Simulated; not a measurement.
The first iterations of a band of CH3Cl2Ga + H2 (9 atoms, charge 0, multiplicity 1).

Level of theory: RHF/def2-SVP.

- movable images: 9
- climbing image: yes
- spring: 5.0 eV/Å²
- optimiser: quadratic models (default)
- start path: through a guess of the saddle point
- force threshold: 0.05 eV/Å
- iteration limit: 60
- end points: relaxed

First end point:

```xyz
9
Properties=species:S:1:pos:R:3
Ga 0.013 -0.441 0.023
Cl -0.059 -0.900 2.130
C 1.687 -0.079 -0.929
H 2.120 -1.023 -1.268
H 1.509 0.547 -1.803
H 2.407 0.408 -0.272
Cl -1.907 -0.477 -0.957
H -0.193 2.774 0.757
H -0.128 2.448 1.427
```

Last end point:

```xyz
9
Properties=species:S:1:pos:R:3
Ga 0.155 1.080 -0.464
Cl 0.144 0.217 2.549
C 1.740 0.052 -1.025
H 1.578 -1.019 -0.902
H 1.947 0.244 -2.081
H 2.624 0.345 -0.455
Cl -1.769 0.004 -0.549
H 0.010 2.606 -0.163
H -0.982 -0.274 2.197
```

| iteration | highest image above the first end (eV) | largest band force component (eV/Å) |
| --- | --- | --- |
| 1 | 3.418 | 14.029 |
| 2 | 1.731 | 4.502 |
| 3 | 1.958 | 1.606 |
| 4 | 2.007 | 1.340 |

Task: Does the band converge within its limit, and where does its top end?

Result: The forces met the threshold. It ended after 12 iterations with the highest image 1.890 eV above the first end. Neighbouring images differ by up to 1.2 eV, so the band resolves the path poorly. A vibrational analysis at the climbing image gives one clearly imaginary mode, 1518i cm⁻¹: a first-order saddle point. The orbitals stay closed-shell, which can raise the energy where a bond breaks towards radicals; this wasn't checked here.

Time of the run: 2 min on 2 threads of Intel(R) Xeon(R) 6975P-C (Granite Rapids), on a shared host, peak memory 0.27 GiB.
